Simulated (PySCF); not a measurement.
Family: para-carborane with X on both carbons. All species are isolated molecules in the gas phase. Each species was relaxed from one start; no search for lower structures was made at this level.

The LUMO from two functionals at the same geometries (PBE0-D3(BJ)/def2-SVP), both in PySCF: PBE-D3(BJ)/def2-SVP and PBE0-D3(BJ)/def2-SVP. 

```tsv
species	PBE0-D3(BJ)/def2-SVP (eV)
X = H (1,12-H2-para-carborane)	-0.10
X = (SH)	-0.62
X = (NH2)	0.06
X = (ethynyl) (1,12-(ethynyl)2-para-carborane)	-1.01
X = (CN) (1,12-(CN)2-para-carborane)	-1.83
```

Problem. What does PBE-D3(BJ)/def2-SVP give for each?

Solution. 
- X = H (1,12-H2-para-carborane): -0.97
- X = (SH): -1.49
- X = (NH2): -0.77
- X = (ethynyl) (1,12-(ethynyl)2-para-carborane): -1.84
- X = (CN) (1,12-(CN)2-para-carborane): -2.65
Over these rows, drawn at random from the members with no instability flagged (it was tested for open shells, ions and some series alone), PBE minus PBE0-D3(BJ): mean -0.85 eV, from -0.87 eV to -0.82 eV.
